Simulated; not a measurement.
Reaction (redistribution): `[CH3][Cd][CH3]` + `C[CH](C)[SnH3]` → `[CH3][Cd][CH](C)C` + `[CH3][SnH3]`

Computed with an electronic-structure code on PBE0-D4/def2-TZVP structures; ΔE is electronic, products minus reactants. CCSD(T)/CBS adds triple-zeta CCSD(T) − MP2 to the extrapolated MP2 energy (def2 sets, frozen cores). Functionals use def2-TZVPP. HSE06 is defined as in plane-wave codes. Elements past krypton have def2 core potentials. For Cd, Sn outer-core shells are correlated without core-valence functions, which leaves a few kJ/mol of doubt a bond. Each species was taken in one conformer, which may not be the lowest.

| level | ΔE (kJ/mol) | difference from CCSD(T)/CBS |
| --- | --- | --- |
| B97M-V | 10.8 | -3.6 |
| PBE0-D4 | 12.3 | -2.1 |
| BHLYP-D4 | 13.2 | -1.2 |
| ωB97X-V | 13.5 | -0.9 |
| B2PLYP | 10.6 | -3.8 |
| PBE-QIDH | 12.3 | -2.1 |
| r2SCANh | 11.2 | -3.2 |
| HSE06 | 11.1 | -3.3 |
| LC-ωPBE | 12.8 | -1.6 |
| MP2/def2-SVP | 7.8 | -6.6 |
| CCSD/def2-SVP | 8.2 | -6.2 |
| CCSD(T)/def2-SVP | 7.8 | -6.6 |
| MP2/def2-TZVPP | 12.6 | -1.8 |
| SCS-MP2/def2-TZVPP | 11.6 | -2.8 |
| CCSD/def2-TZVPP | 12.3 | -2.1 |
| MP2/def2-QZVPP | 14.1 | -0.3 |
| CCSD(T)/CBS | 14.4 | 0 |

Largest T1 diagnostic among the species: 0.012.

From BLYP to BHLYP (50 % exact exchange), in def2-TZVPP and without D4, ΔE moves by +3.1 kJ/mol. At CCSD(T), def2-SVP lies −6.6 kJ/mol from the extrapolated value and def2-TZVPP −2.5 kJ/mol. Leaving LDA and LC-ωPBE aside and taking each functional with its dispersion term where it has one, the values, not all of them listed here, spread over 3.4 kJ/mol, from BLYP-D4 to ωB97M-V. LDA lies +3.4 kJ/mol from PBE without D4.

CCSD(T)/CBS has its own doubt, a few kJ/mol and more with outer-core shells, so smaller differences from it don't rank the levels.

Wall-clock times of runs on species here (8 to 15 atoms): BLYP-D4/def2-TZVPP single point (4 runs), 0.75 to 2.1 s each on 2 to 4 threads, plus one NVIDIA H100 GPU for one of the runs; PBE0-D4/def2-TZVP vibrational analysis (4 runs), 30 s to 3.1 min each on 2 to 4 threads, plus one NVIDIA H100 GPU for one of the runs. They ran on AMD EPYC 7R13 or Arm Neoverse V2 (where recorded). Some hosts and some GPUs were shared with other jobs. The program was a development build.
